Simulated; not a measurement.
All-electron atom: the mendelevium ion Md2+ in [Rn] 5f12.5 6f0.5 (fractional occupations, a model configuration). Method: scalar-relativistic Kohn-Sham, PBE, spin-polarised, spherical densities, finite nucleus; open shells are filled with parallel spins first (spin-orbit coupling, left out, can overturn this in heavy ions); Fermi nuclear charge, rms radius 5.89 fm (estimated from 0.836 A^(1/3) + 0.57 fm); computed with a radial shooting solver on a logarithmic mesh with Libxc functionals.

Local quantities along the radius. ELF = 1/(1 + alpha^2) is the electron localisation function; alpha = (tau - tau_W)/tau_unif compares the Pauli kinetic energy density with that of the uniform gas (summed over spins); r v_xc is r times the local exchange-correlation potential of spin up (hartree bohr). tau is taken from the large components.

r (bohr)     ELF    alpha   r v_xc
0.0005886  1.000  0.01488  -0.1535
0.0008236  1.000  0.01750  -0.1736
0.001153   1.000  0.02143  -0.2007
0.001626   0.999  0.02781  -0.2376
0.002275   0.999  0.03843  -0.2826
0.003183   0.997  0.05815  -0.3350
0.004455   0.990  0.09894  -0.3910
0.006234   0.964   0.1944  -0.4438
0.008723   0.838   0.4397  -0.4850
0.0123     0.497    1.007  -0.5126
0.01722    0.337    1.403  -0.5487
0.02409    0.545   0.9144  -0.6842
0.03372    0.745   0.5849  -0.8382
0.04718    0.607   0.8042  -0.8955
0.06602    0.349    1.365  -0.9073
0.09239    0.615   0.7904   -1.145
0.1303     0.618   0.7863   -1.239
0.1824     0.330    1.426   -1.182
0.2552     0.688   0.6728   -1.503
0.3571     0.511   0.9774   -1.387
0.4997     0.383    1.269   -1.288
0.6992     0.629   0.7676   -1.471
0.9863     0.453    1.098   -1.352
1.38       0.520   0.9613   -1.254
1.931      0.424    1.166  -0.9866
2.703      0.074    3.547  -0.6280
3.782      0.002    25.77  -0.5193
5.292      0.008    11.42  -0.5479
7.465      0.009    10.67  -0.4700
10.45      0.002    23.54  -0.4064
14.62      0.000    158.2  -0.2008

On this mesh the ELF has minima near r = 0.017, 0.066, 0.18, 0.42, 0.99 bohr, which separate the shells, and maxima near 0.034 (0.75), 0.11 (0.70), 0.30 (0.69), 0.70 (0.63), 1.4 (0.52).

Run time: the calculation behind this needed 0.49 s on one thread of Intel Xeon Platinum 8488C. The host was shared with other jobs, which can slow a run.
